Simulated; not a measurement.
A set of 12 reactions (silylene loss), with CCSD(T)/CBS values in kJ/mol:

| reaction | ΔE |
| --- | --- |
| `[SiH]O[SiH3]` → `O[SiH]` + `[SiH2]` | 329.4 |
| `C[SiH]1[SiH2]B1[SiH3]` → `C[SiH]1B[SiH2]1` + `[SiH2]` | 257.3 |
| `OP[SiH2][SiH3]` → `OP[SiH3]` + `[SiH2]` | 242.4 |
| `[SiH3][SiH2][O][SnH3]` → `[SiH3][O][SnH3]` + `[SiH2]` | 232.6 |
| `[NH2][GeH]([F])[SiH3]` → `[NH2][GeH2][F]` + `[SiH2]` | 248.5 |
| `C[SiH](O)[SiH3]` → `C[SiH2]O` + `[SiH2]` | 229.6 |
| `O[Si](O)(F)O[SiH3]` → `O[Si](O)(O)F` + `[SiH2]` | 340.6 |
| `[SiH3][O][GaH][Br]` → `[OH][GaH][Br]` + `[SiH2]` | 334.5 |
| `FC[SiH]([SiH3])[SiH3]` → `FC[SiH2][SiH3]` + `[SiH2]` | 243.2 |
| `CN([SiH3])[SiH2]F` → `CN[SiH2]F` + `[SiH2]` | 286.9 |
| `[CH3][Ga]([SiH3])[SH]` → `[CH3][GaH][SH]` + `[SiH2]` | 258.3 |
| `[SiH3]N[SiH](Cl)Cl` → `N[SiH](Cl)Cl` + `[SiH2]` | 290.4 |

Computed with an electronic-structure code on PBE0-D4/def2-TZVP structures; ΔE is electronic, products minus reactants. CCSD(T)/CBS is the MP2 limit (def2-TZVPP, def2-QZVPP) plus CCSD(T) − MP2 in def2-TZVPP, frozen cores. This one scheme is used for every species. DFT in def2-TZVPP. B3LYP here is the variant with VWN-RPA as its local correlation; programs differ in this. Elements past krypton have def2 core potentials. For Br, Ga, Ge, Sn outer-core shells are correlated without core-valence functions, which leaves a few kJ/mol of doubt a bond. Scalar relativity is left out up to krypton. Each species was taken in one conformer, which may not be the lowest.

(1) Give the mean, mean absolute and largest difference (level minus CCSD(T)/CBS, kJ/mol) for: PBE0-D4, B3LYP-D4, ωB97X-V, B2PLYP, r2SCAN, PBE0, B3LYP, SCS-MP2/def2-TZVPP, CCSD(T)/def2-TZVPP, HF/def2-QZVPP, MP2/def2-QZVPP, HF/CBS(def2), MP2/CBS(def2), CCSD/CBS(def2). (An estimate is asked.)

The largest T1 diagnostic in the set is 0.016, for `O[SiH]` (customary mark 0.02).

CCSD(T)/CBS is a level of theory with its own doubt, and the functionals carry their triple-zeta basis error, so these figures describe this set and don't rank the functionals.

Answers

(1) The calculation gave: 
| level | mean | mean absolute | largest |
| --- | --- | --- | --- |
| PBE0-D4 | 12.6 | 12.6 | 21.0 |
| B3LYP-D4 | -3.2 | 3.2 | -6.3 |
| ωB97X-V | 9.1 | 9.1 | 12.3 |
| B2PLYP | -5.7 | 5.7 | -8.3 |
| r2SCAN | 17.9 | 17.9 | 22.4 |
| PBE0 | 4.7 | 8.3 | 13.7 |
| B3LYP | -17.3 | 17.3 | -24.2 |
| SCS-MP2/def2-TZVPP | 0.1 | 5.4 | 7.9 |
| CCSD(T)/def2-TZVPP | -6.6 | 6.6 | -7.8 |
| HF/def2-QZVPP | -18.2 | 20.3 | -30.8 |
| MP2/def2-QZVPP | 15.8 | 15.8 | 20.5 |
| HF/CBS(def2) | -18.1 | 20.4 | -30.8 |
| MP2/CBS(def2) | 18.3 | 18.3 | 23.0 |
| CCSD/CBS(def2) | -4.5 | 4.5 | -6.8 |

Wall-clock times of runs on species here (3 to 14 atoms): PBE0-D4/def2-TZVPP single point (25 runs), 0.25 to 6.5 s each on 2 to 4 threads, plus one NVIDIA H100 GPU for one of the runs; wB97X-V/def2-TZVPP single point (25 runs), 0.7 to 14 s each on 2 to 4 threads, plus one NVIDIA H100 GPU for one of the runs; PBE0-D4/def2-TZVP relaxation (25 runs), 1.3 s to 3.8 min each on 2 to 4 threads, plus one NVIDIA H100 GPU for one of the runs; PBE0-D4/def2-TZVP vibrational analysis (17 runs), 0.9 s to 3.6 min each on 2 to 4 threads. They ran on various AMD EPYC, Arm Neoverse and Intel Xeon processors (where recorded). Some hosts and some GPUs were shared with other jobs. The program was a development build.
